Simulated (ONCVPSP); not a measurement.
# Scattering properties, ONCV potential for caesium

caesium (Cs), optimised norm-conserving Vanderbilt (ONCV), made with ONCVPSP 4.0.1 (PBE, fully relativistic). Core [Kr] 4d10 5s2, reference 5p6 6s0.75 (charge +0.25). Waves: 6s: rc 3.65 bohr, ncon 3, nbas 7, qcut 1.4 1/bohr, 3 projectors, debl 2.3 Ha; 5p: rc 3.30 bohr, ncon 5, nbas 8, qcut 4.8 1/bohr, 2 projectors, debl 1.8 Ha; d scattering state at 0.06 Ha: rc 3.30 bohr, ncon 4, nbas 8, qcut 3.1 1/bohr, 2 projectors, debl 0.5 Ha. Local part: polynomial inside 2.05 bohr (lpopt 5, dvloc0 -1 Ha). Core correction: none.

Open shells are filled in proportion to 2j + 1.

In the d channel the program set the typed energies aside and used 0.050, 0.550 Ha (j = l + 1/2; the other j can differ).

The phase is arctan(r·R′/R) of the radial function R(r), unwrapped; energies in Ha, scanned from -2 to 5 Ha. A pole is an energy at which the radial function vanishes at the test radius. The pseudo phase is shifted by a multiple of π to meet the all-electron one at the reference energy, and phase errors are pseudo minus all-electron; the curves can meet again beyond the range given. Levels narrower than the energy grid can be missing from the lists of poles.

For each channel, where are the poles, and over which energies does the pseudopotential scatter like the atom?

| channel | radius (bohr) | reference energy (Ha) | poles, all-electron | poles, pseudo | unbroken range about the reference energy with phases within 0.05 rad | phase error 1 Ha above the reference energy (rad) |
| --- | --- | --- | --- | --- | --- | --- |
| s | 3.70 | -0.11 | -1.00, 0.81, 3.37 | 0.70, 1.07, 3.32, 4.76 | -0.8 to 0.8 | -0.069 |
| p3/2 | 3.36 | -0.52 | -0.40, 1.75 | -0.40, 1.75, 4.08 | below 2.7 | -0.005 |
| p1/2 | 3.36 | -0.58 | -0.48, 1.64, 4.93 | -0.48, 1.64, 4.08 | below 2.6 | -0.005 |
| d5/2 | 3.36 | 0.05 | 0.41, 2.64 | 0.41, 2.62 | below 3.6 | -0.001 |
| d3/2 | 3.36 | 0.05 | 0.40, 2.62 | 0.40, 2.61 | below 4.0 | -0.000 |

Note: no bound ghost flagged; GHOST(+) flagged for s at 27.4 eV, s at 129.4 eV.

Phases in the d5/2 channel:

| E (Ha) | all-electron | pseudo |
| --- | --- | --- |
| -1.98 | 1.389 | 1.389 |
| -1.80 | 1.378 | 1.378 |
| -1.62 | 1.365 | 1.365 |
| -1.44 | 1.348 | 1.348 |
| -1.26 | 1.327 | 1.327 |
| -1.08 | 1.299 | 1.299 |
| -0.90 | 1.259 | 1.259 |
| -0.72 | 1.199 | 1.199 |
| -0.54 | 1.093 | 1.093 |
| -0.36 | 0.853 | 0.853 |
| -0.18 | 0.092 | 0.092 |
| 0.00 | -1.000 | -1.000 |
| 0.18 | -1.378 | -1.378 |
| 0.36 | -1.538 | -1.538 |
| 0.54 | -1.643 | -1.643 |
| 0.72 | -1.745 | -1.745 |
| 0.90 | -1.891 | -1.891 |
| 1.08 | -2.217 | -2.218 |
| 1.26 | -3.253 | -3.258 |
| 1.44 | -4.141 | -4.144 |
| 1.62 | -4.408 | -4.410 |
| 1.80 | -4.523 | -4.524 |
| 1.98 | -4.588 | -4.590 |
| 2.16 | -4.633 | -4.634 |
| 2.34 | -4.666 | -4.668 |
| 2.52 | -4.695 | -4.697 |
| 2.70 | -4.720 | -4.723 |
| 2.88 | -4.745 | -4.750 |
| 3.06 | -4.772 | -4.779 |
| 3.24 | -4.804 | -4.814 |
| 3.42 | -4.846 | -4.864 |
| 3.60 | -4.910 | -4.948 |
| 3.78 | -5.032 | -5.145 |
| 3.96 | -5.371 | -5.946 |
| 4.14 | -6.617 | -7.248 |
| 4.32 | -7.388 | -7.564 |
| 4.50 | -7.592 | -7.674 |
| 4.68 | -7.679 | -7.732 |
| 4.86 | -7.729 | -7.769 |

Cost: the ONCVPSP run behind this took 7 s (wall time) on one thread (processor not recorded).
